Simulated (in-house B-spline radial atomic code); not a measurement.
**BSE on G0W0@HF excitations of At7+**

Method: BSE on G0W0@HF. Computed with an all-electron radial atomic-structure program (B-spline basis): linear response of the closed shell [Xe] 4f14 5d10 with a statically screened interaction on G0W0 levels; scalar-relativistic (spin-free one-electron X2C), finite nucleus, no spin-orbit coupling, no double excitations, S, P, D and F terms only; shells from n = 3 respond. Only terms of natural parity with L up to 3 were computed.

Spin-orbit coupling is strong here, so these LS terms don't match observed levels.

Command:
```bash
python run_td.py task.json out
```
Settings (radii: box in bohr, nucleus in fm):
```
Z                        85
electrons                78
configuration            [Xe] 4f14 5d10
hamiltonian              x2c
method                   bse
box_radius               12.81
rms_radius               5.53912
intervals                69
```

Cost of the run: 12 s on 1 thread of Arm Neoverse N1, on a shared host.

The lowest states, in the order of their Tamm-Dancoff energies; the method's threshold (minus the highest G0W0 level) is 133.54 eV. Labels give the largest channel, * marks a mixed state, and oscillator strengths are full-response dipole values. Energies in eV:

```tsv
state	full response	Tamm-Dancoff	oscillator strength
5d → 6s 3D	30.69	30.71	-
5d → 6s 1D	31.95	31.98	-
5d → 6p 3P	?	?	-
5d → 6p 3F	49.66	49.68	-
5d → 6p 1F	50.35	50.35	-
5d → 6p 1P	51.15	51.25	1.17
5d → 5f 3P	66.97	67.01	-
5d → 5f 3F	?	?	-
5d → 5f 1F	70.94	70.98	-
5d → 6d 3S	72.13	72.15	-
```

Problem. Where does 5d → 5f 3F lie?

Solution. At 69.02 eV in full response, 69.05 eV in Tamm-Dancoff.

Problem. Where does 5d → 6p 3P lie?

Solution. At 48.99 eV in full response, 49.02 eV in Tamm-Dancoff.

Problem. How large is the singlet-triplet splitting of 5d → 6s (D terms) in Tamm-Dancoff?

Solution. 1.27 eV, from the unrounded values.

Problem. What polarisabilities and dispersion coefficient does the method give?

Solution. Dipole 1.738 bohr³, quadrupole 2.955 bohr⁵, C6 7.01 hartree·bohr⁶ for two such species.
